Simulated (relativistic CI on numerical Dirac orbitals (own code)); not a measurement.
Slater and spin-orbit integrals, Fm⁴⁰⁺

Method of calculation: Dirac-Coulomb-Breit CI, orbitals from a KLI potential per configuration, model QED (radiative potential, 1s self-energy scaled to tabulated hydrogen-like ionisation energies), unscaled Slater integrals (own radial code, finite nucleus).

Slater integrals F^k, G^k are unscaled and averaged over j, outside the closed core [Kr]; ζ comes from projecting the Hamiltonian with its Breit term on Σ l·s of the shell.

- 4d¹⁰4f¹³5s: ζ(4f) = 44426, G^3(4f,5s) = 52071 cm⁻¹; <r>(4f) = 0.2893, <r^2>(4f) = 0.09599, <r>(5s) = 0.5136, <r^2>(5s) = 0.2944 (bohr units).
- 4d¹⁰4f¹²5s²: F^2(4f,4f) = 365060, F^4(4f,4f) = 238070, F^6(4f,4f) = 174130, ζ(4f) = 45090 cm⁻¹; <r>(4f) = 0.2876, <r^2>(4f) = 0.0948 (bohr units).
- 4d¹⁰4f¹³5p: ζ(4f) = 44514, F^2(4f,5p) = 147310, G^2(4f,5p) = 43912, G^4(4f,5p) = 41869, ζ(5p) = 713680 cm⁻¹; <r>(4f) = 0.2892, <r^2>(4f) = 0.09589, <r>(5p) = 0.5533, <r^2>(5p) = 0.3433 (bohr units).

Averages of the first 10 configurations, taken without configuration mixing, which lowers the lowest level and can move excited configurations by several eV; other configurations of the list can lie among them:

| Configuration | Parity | States | Average energy above the lowest level (eV) |
| --- | --- | --- | --- |
| 4d¹⁰4f¹⁴ | even | 1 | 0.2 |
| 4d¹⁰4f¹³5s | odd | 28 | 268.9 |
| 4d¹⁰4f¹²5s² | even | 91 | 552.2 |
| 4d¹⁰4f¹³5p | even | 84 | 443.9 |
| 4d¹⁰4f¹²5s5p | odd | 1092 | 723.2 |
| 4d¹⁰4f¹³5d | odd | 140 | 635.4 |
| 4d¹⁰4f¹²5p² | even | 1365 | 902.5 |
| 4d¹⁰4f¹²5s5d | even | 1820 | 918.3 |
| 4d⁹4f¹⁴5s | even | 20 | 713.0 |
| 4d⁹4f¹³5s² | odd | 140 | 993.1 |

Cost: the run behind this took 2.1 s of wall time on one thread (processor not recorded).
